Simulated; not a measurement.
Results of a calculation; reference values are marked as such.
Problem. Species: Bk3+. Configuration: [Rn] 5f8. Code: a radial shooting solver on a logarithmic mesh with Libxc functionals. Model: scalar-relativistic Kohn-Sham, SCAN, spin-polarised, spherical densities, finite nucleus; open shells are filled with parallel spins first (spin-orbit coupling, left out, can overturn this in heavy ions); meta-GGA in the generalised Kohn-Sham scheme; Fermi nuclear charge, rms radius 5.82 fm (estimated from 0.836 A^(1/3) + 0.57 fm). Some entries of the table are withheld. Estimate them.

orbital,occ.,eigenvalue (hartree),r(max) (bohr),<r^2> (bohr^2)
1s down,1,-4859.184,0.007358,0.0002247
1s up,1,-4859.184,0.007358,0.0002247
2s up,1,-929.7578,0.04441,0.003330
2s down,1,-929.7557,0.04441,0.003330
2p up,3,-757.5814,0.03856,0.003068
2p down,3,-757.5795,0.03856,0.003068
3s up,1,-240.1299,0.1261,0.02133
3s down,1,-240.1050,0.1261,0.02133
3p up,3,-192.7609,0.1302,0.02339
3p down,3,-192.7321,0.1302,0.02339
3d up,5,-154.7887,0.1069,0.01960
3d down,5,-154.7627,0.1069,0.01960
4s up,1,-64.15134,0.2802,0.09728
4s down,1,-64.13058,0.2803,0.09730
4p up,3,-48.66097,0.3017,0.1151
4p down,3,-48.64261,0.3018,0.1151
4d up,5,-34.14167,0.3044,0.1250
4d down,5,-34.11907,0.3045,0.1249
4f up,7,-19.23546,0.2622,0.1204
4f down,7,-19.19936,0.2623,0.1203
5s up,1,-15.43205,0.5748,0.4054
5s down,1,-15.33544,0.5743,0.4041
5p up,3,-10.54761,0.6420,0.5171
5p down,3,-10.42499,0.6401,0.5164
5d up,5,-5.65660,0.7170,0.7012
5d down,5,-5.51347,0.7143,0.7041
6s up,1,-3.05151,(1),1.939
6s down,1,-2.99796,(2),1.978
6p up,3,-1.89614,1.449,2.948
6p down,3,-1.84145,1.461,2.990
5f up,7,(3),(4),1.588
5f down,1,(5),(6),1.678

Solution. 
(1) 6s up r(max) (bohr): 1.209
(2) 6s down r(max) (bohr): 1.210
(3) 5f up eigenvalue (hartree): -1.22176
(4) 5f up r(max) (bohr): 0.8914
(5) 5f down eigenvalue (hartree): -1.07033
(6) 5f down r(max) (bohr): 0.8956

Timing: the run behind this took 0.35 s on one thread (processor not recorded).
